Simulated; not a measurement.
# Which is lower?

The two ends of one reaction step of CH8BNS, closed shell (PBE0-D4/def2-TZVP).

A:

B1  (-1.435, -0.124, -0.872)
S2  (0.465, -1.028, 2.751)
H3  (-1.128, -1.095, -1.503)
H4  (-2.569, 0.116, -0.574)
H5  (-0.245, -0.618, 1.686)
N6  (-0.440, 0.746, -0.458)
C7  (0.976, 0.643, -0.731)
H8  (1.022, -2.034, 2.060)
H9  (-0.694, 1.572, 0.063)
H10  (1.160, -0.264, -1.306)
H11  (1.333, 1.498, -1.312)
H12  (1.557, 0.590, 0.195)
(Å)

B:

B1  (-1.129, -0.558, 0.127)
S2  (-0.378, -1.743, 1.397)
H3  (-1.142, -0.978, -1.005)
H4  (-2.207, -0.194, 0.536)
H5  (-0.142, 1.127, 1.050)
N6  (-0.224, 0.800, 0.090)
C7  (1.117, 0.642, -0.492)
H8  (0.526, -2.361, 0.620)
H9  (-0.747, 1.506, -0.422)
H10  (1.651, -0.101, 0.098)
H11  (1.008, 0.276, -1.511)
H12  (1.666, 1.585, -0.489)
(Å)

Program: an electronic-structure code. Basis: def2-TZVPP. Cores are frozen in the correlated methods. B3LYP uses VWN-RPA correlation.

Task: Which structure is lower at CCSD(T), and by how much? (To be estimated.)

Result: Computed: B, by 40.6 kJ/mol (electronic energy, against the other). By their contacts, A is a complex of CH₆BN ([BH2][NH][CH3]) + H₂S and B is CH₈BNS ([CH3][NH2][BH2][SH]).

All methods give the same order:

```
      method  E(B) − E(A) (kJ/mol)
       SPW92                 -71.4
      PBE-D4                 -47.2
     BLYP-D4                 -24.5
   r2SCAN-D4                 -46.5
      B97M-V                 -39.2
     PBE0-D4                 -52.0
    B3LYP-D4                 -29.5
  r2SCAN0-D4                 -50.4
    BHLYP-D4                 -32.8
CAM-B3LYP-D4                 -32.0
     wB97X-V                 -42.6
     wB97M-V                 -40.2
      B2PLYP                 -30.6
    PBE-QIDH                 -54.0
  RPA on PBE                 -32.8
          HF                  -8.3
         MP2                 -48.2
        CCSD                 -36.7
     CCSD(T)                 -40.6
```

No T1 diagnostic of these runs exceeds 0.012.

Labels in which every atom is bracketed show which atoms are joined, not bond orders.

For scale, one of the runs: CCSD(T)/def2-TZVPP, 247 basis functions (an equivalent command: `dft run in.yaml --threads 4`). Hardware: 4 CPU threads, shared host. Wall time 93 s; peak host memory 5.1 GiB.
